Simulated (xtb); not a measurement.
Input for xtb:
```
$ xtb mol.xyz --gfn 1 --uhf 1 --vomega --json

# file mol.xyz
5

O     -0.26239492     1.20792016    -0.01400583
C     -0.41467571     0.01679901     0.00061495
N      0.43485650    -0.99377497     0.01109142
H      0.09501155    -1.93993374     0.02313653
H      1.44820656    -0.86779678     0.00758046
```

Problem. What does this run give for the vertical electron affinity (with the method's empirical shift), vertical ionisation energy (with the method's empirical shift)?

Solution. 
The vertical electron affinity (with the method's empirical shift) is -0.61 eV. The vertical ionisation energy (with the method's empirical shift) comes out as 9.10 eV.
